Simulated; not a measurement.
Program: an electronic-structure code. Geometries: PBE0-D4/def2-TZVP. ΔE: electronic, gas phase. CCSD(T)/CBS is the MP2 limit (def2-TZVPP, def2-QZVPP) plus CCSD(T) − MP2 in def2-TZVPP, frozen cores. This one scheme is used for every species. One conformer a species, not always the lowest.

Reaction (ligand exchange at a B–N bond): `NB(O)NCF` + NH₃ → `NB(N)O` + `NCF`

`NB(O)NCF`:

```xyz
12

N     0.964    1.230    0.502
B     0.156    0.744   -0.545
O     0.042    1.510   -1.684
N    -0.501   -0.535   -0.443
C    -0.330   -1.412    0.635
F    -1.035   -1.007    1.782
H     1.459    2.097    0.404
H     0.880    0.908    1.449
H    -0.347    1.044   -2.425
H    -1.316   -0.713   -1.005
H     0.721   -1.452    0.932
H    -0.694   -2.413    0.396
```

NH₃:

Cartesian coordinates in Å:
```
N 0.220 -0.117 0.132
H -0.567 0.009 0.756
H 0.449 0.794 -0.246
H -0.102 -0.687 -0.641
```

`NB(N)O`:

```xyz
9

N     0.996    0.368   -0.666
B    -0.230    0.045   -0.020
N    -0.276   -0.798    1.116
O    -1.444    0.538   -0.467
H     1.060    0.960   -1.473
H     1.884    0.020   -0.357
H    -1.147   -1.017    1.562
H     0.527   -1.221    1.539
H    -1.371    1.105   -1.234
```

`NCF`:

Cartesian coordinates in Å:
```
N 0.755 0.407 0.251
C -0.383 -0.124 -0.374
F -1.173 -0.921 0.471
H 0.528 1.027 1.016
H 1.395 -0.306 0.570
H -1.031 0.681 -0.725
H -0.090 -0.765 -1.209
```

```csv
species,CCSD(T)/CBS(def2) energy (Eh)
`NB(O)NCF`,-350.96699
NH₃,-56.50880
`NB(N)O`,-212.52640
`NCF`,-194.94856
```

Work out ΔE.

ΔE = (-212.52640) + (-194.94856) − (-350.96699) − (-56.50880) = 0.00083 Eh = +0.5 kcal/mol.

Largest T1 diagnostic among the species: 0.011.

In def2-TZVPP, CCSD(T) changes the Hartree–Fock value by +2.8 kcal/mol (the triples alone add +0.5 kcal/mol) and MP2 changes it by +2.7 kcal/mol. Leaving LDA and LC-ωPBE aside and taking each functional with its dispersion term where it has one, the values, not all of them listed here, spread over 1.2 kcal/mol, from B2PLYP to revPBE-D4. LDA lies +0.7 kcal/mol from PBE without D4. The D4 term adds +1.2 kcal/mol with B3LYP and +0.7 kcal/mol with PBE0; it sums over pairs of atoms, weighted by their polarisabilities, and B3LYP, whose exchange is more repulsive, gets the larger term.

B3LYP here is the variant with VWN-RPA as its local correlation; programs differ in this.

Wall-clock times of runs on species here (4 to 12 atoms): LC-wPBE/def2-TZVPP single point (3 runs), 0.75 to 1.6 s each; PBE-D4/def2-TZVPP single point (4 runs), 1.1 to 2.5 s each; PBE0-D4/def2-TZVPP single point (4 runs), 0.46 to 2.6 s each; PBE0-D4/def2-TZVP relaxation (4 runs), 2.4 to 37 s each; MP2/def2-QZVPP single point (3 runs), 6 to 20 s each; PBE0-D4/def2-TZVP vibrational analysis (4 runs), 7.5 s to 1.8 min each. They ran on 2 to 4 threads of various AMD EPYC, Arm Neoverse and Intel Xeon processors (where recorded). Some hosts were shared, and the program was a development build.
